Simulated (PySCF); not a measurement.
Order these species by their calculated properties.

Species are written as SMILES; each is one conformer at its optimised geometry, gas phase, non-relativistic unless stated; the electronic structure was computed with PySCF and density fitting.

Dipoles, sizes and rotational constants follow the conformer. The torsions of the flexible species, by atom-mapped SMILES:
- `[CH3:1][CH2:2][S:3](=[O:4])(=[O:5])[Cl:6]`: C1–C2–S3–O4 -48°
- `[CH2:1]=[CH:2][AlH2-:3][N+:4]([CH3:5])([CH3:6])[CH3:7]`: C1–C2–Al3–N4 178°, C2–Al3–N4–C5 180°
- `[O:1]=[C:2]([OH:3])[C+:4]1[CH:5][CH:6]=[CH:7][O:8]1`: O1–C2–C4–C5 -174°, H–O3–C2–O1 0°

Question: Rank by static isotropic polarisability, lowest first (B3LYP/def2-SVPD at PBE0-D3(BJ)/def2-SVP geometries).
A. `C#C/C=C\C#C`
B. `C=[CH][AlH2-][N+](C)(C)C`
C. `CCS(=O)(=O)Cl`
D. `CCCC[Si](Cl)(Cl)Cl`

Answer: C (68.7 au), A (75.8 au), B (102.8 au), D (114.6 au).

Question: Rank by lowest triplet excitation (Tamm–Dancoff), highest first (TDA B3LYP/def2-SVPD at PBE0-D3(BJ)/def2-SVP geometries).
A. `C=[CH][AlH2-][N+](C)(C)C`
B. `CCCC[Si](Cl)(Cl)Cl`
C. `CCS(=O)(=O)Cl`
D. `C#C/C=C\C#C`

Answer: B (6.96 eV), C (4.69 eV), A (4.19 eV), D (2.72 eV).

By how much do the two ends of that ranking differ?

By 4.24 eV, between `CCCC[Si](Cl)(Cl)Cl` and `C#C/C=C\C#C`.

Question: Rank by dipole moment, highest first (PBE0-D3(BJ)/def2-SVP).
A. `C/C(F)=C/Cl`
B. `FC1(Cl)CC1`
C. `C#CC=C1C=C1`
D. `F[C@@H]1C[C@H]1Cl`
E. `C#C/C=C/C#C`
F. `C/C(F)=C\Cl`

Answer: C (3.42 D), A (2.60 D), B (2.03 D), D (1.12 D), F (0.90 D), E (0.00 D).

Question: Rank by lowest singlet excitation, highest first (TDDFT B3LYP/def2-SVPD at PBE0-D3(BJ)/def2-SVP geometries).
A. `CCCC[Si](Cl)(Cl)Cl`
B. `C#C/C=C\C#C`
C. `C=[CH][AlH2-][N+](C)(C)C`
D. `CCS(=O)(=O)Cl`

Answer: A (7.31 eV), C (5.79 eV), D (5.31 eV), B (4.62 eV).

Question: Rank by smallest rotational constant, highest first (PBE0-D3(BJ)/def2-SVP).
A. `F/C(=C\Cl)C`
B. `FC1(Cl)CC1`
C. `CCS(=O)(=O)Cl`
D. `O=C(O)[C+]1[CH]C=CO1` [radical]
E. `C#C/C=C/C#C`
F. `C/C(F)=C\Cl`

Answer: B (2.753 GHz), A (1.880 GHz), F (1.824 GHz), C (1.715 GHz), E (1.403 GHz), D (1.254 GHz).

Give the two extremes of that set in cm⁻¹.

`O=C(O)[C+]1[CH]C=CO1` [charge +1 and doublet state]: 0.0418 cm⁻¹; `FC1(Cl)CC1`: 0.0918 cm⁻¹.

Wall times: PBE0-D3(BJ)/def2-SVP geometry optimisation (8 runs, 9 to 12 atoms), 12 s to 2.5 min each; TDDFT B3LYP/def2-SVPD (4 runs, 10 to 21 atoms), 34 s to 3.8 min each. They ran on one thread of various Arm Neoverse and Intel Xeon processors (where recorded). This isn't a like-for-like benchmark. Some hosts were shared, so the times are rough.
